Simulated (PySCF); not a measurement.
Ga(F)(OH)2(SH2) (FGaH4O2S), SMILES S.[OH][Ga]([OH])[F] (of its parts, which are bonded in the computed structure), neutral, multiplicity 1. Atoms are numbered in the order given.

```xyz
9

Ga     0.4563     0.0012    -0.2766
F      0.7972     1.5722     0.4736
O      1.5583    -1.3645     0.0772
H      2.1708    -1.1718     0.7990
O     -0.4875     0.0314    -1.8057
H     -0.1605    -0.6000    -2.4593
S     -1.7457    -0.1822     1.1526
H     -1.5937     1.1430     1.3892
H     -2.3741     0.0208    -0.0313
```
Charge 0, spin multiplicity 1.

Geometry optimised at B3LYP-D3(BJ)/def2-SVP. The structure was generated by enumeration; whether it is a known compound was not checked. Other conformers were not sampled.

Method: PBE/pcSseg-1 run with PySCF.

GIAO shieldings, no solvent; atoms listed in one row are averaged. δ = σ(ref) − σ: ¹⁹F against CFCl3 (σ = 133.6 ppm); ¹⁷O against H2O (σ = 334.3 ppm); ¹H against TMS (σ = 31.49 ppm); ³³S against H2S (σ = 706.5 ppm), references at their B3LYP-D3(BJ)/def2-TZVP geometries, non-relativistic.

```json
[
 {"nucleus": "¹⁹F", "atoms": "F2", "count": "1", "δ (ppm)": "-166.8"},
 {"nucleus": "¹⁷O", "atoms": "O5", "count": "1", "δ (ppm)": "55.8"},
 {"nucleus": "¹⁷O", "atoms": "O3", "count": "1", "δ (ppm)": "49.0"},
 {"nucleus": "¹H", "atoms": "H9", "count": "1", "δ (ppm)": "3.42"},
 {"nucleus": "¹H", "atoms": "H8", "count": "1", "δ (ppm)": "3.13"},
 {"nucleus": "¹H", "atoms": "H6", "count": "1", "δ (ppm)": "1.82"},
 {"nucleus": "¹H", "atoms": "H4", "count": "1", "δ (ppm)": "1.54"},
 {"nucleus": "³³S", "atoms": "S7", "count": "1", "δ (ppm)": "64.5"}
]
```
